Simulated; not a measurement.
Species: the fermium ion Fm2+. Configuration: [Rn] 5f12.

Method: Dirac Kohn-Sham, BP86, spin-unpolarised, spherical densities, finite nucleus; open shells fill j = l - 1/2 first; Fermi nuclear charge, rms radius 5.89 fm (estimated from 0.836 A^(1/3) + 0.57 fm); computed with a radial shooting solver on a logarithmic mesh with Libxc functionals.

Energy parts (hartree):
total: -34883.7303
kinetic: 44894.5992
electron-nucleus: -92023.4599
Hartree: 12808.9823
exchange-correlation: -563.8519

Orbitals (lengths in bohr, moments of r in powers of bohr):
orbital  occ.  eigenvalue (hartree)       <r^4>  small-component weight
1s1/2       2             -5224.459   1.242e-07                1.55e-01
2s1/2       2             -1008.487  0.00001608                3.72e-02
2p1/2       2             -976.9397   8.901e-06                3.75e-02
2p3/2       4             -762.0301  0.00001967                3.05e-02
3s1/2       2             -261.4998   0.0005710                1.29e-02
3p1/2       2             -246.6989   0.0004747                1.29e-02
3p3/2       4             -196.1125   0.0008435                1.09e-02
3d3/2       4             -172.7500   0.0005220                1.07e-02
3d5/2       6             -163.0304   0.0006113                1.03e-02
4s1/2       2             -70.06439     0.01112                4.85e-03
4p1/2       2             -63.14488     0.01105                4.75e-03
4p3/2       4             -49.41444     0.01837                3.95e-03
4d3/2       4             -38.47052     0.01836                3.74e-03
4d5/2       6             -36.03282     0.02099                3.55e-03
4f5/2       6             -21.61439     0.01953                3.21e-03
4f7/2       8             -20.93738     0.02081                3.13e-03
5s1/2       2             -16.46051      0.1814                1.68e-03
5p1/2       2             -13.59500      0.2091                1.58e-03
5p3/2       4             -10.04050      0.3531                1.28e-03
5d3/2       4              -5.84167      0.5459                1.06e-03
5d5/2       6              -5.31648      0.6373                9.91e-04
5f5/2       6              -0.75609       4.832                5.22e-04
5f7/2       6              -0.68390       5.879                4.92e-04
6s1/2       2              -2.72716       4.521                4.02e-04
6p1/2       2              -1.87820       7.330                3.20e-04
6p3/2       4              -1.33854       15.24                2.20e-04

The highest occupied level is 5f7/2 at -18.610 eV. The density falls to 0.001 e/bohr^3 at r = 3.51 bohr. Summed over all electrons, <r^2> = 52.67 bohr^2, which gives a Langevin (diamagnetic) susceptibility term of -41.7 x 10^-6 cm^3/mol.

The run behind this took 0.23 s of wall time on one thread (processor not recorded).
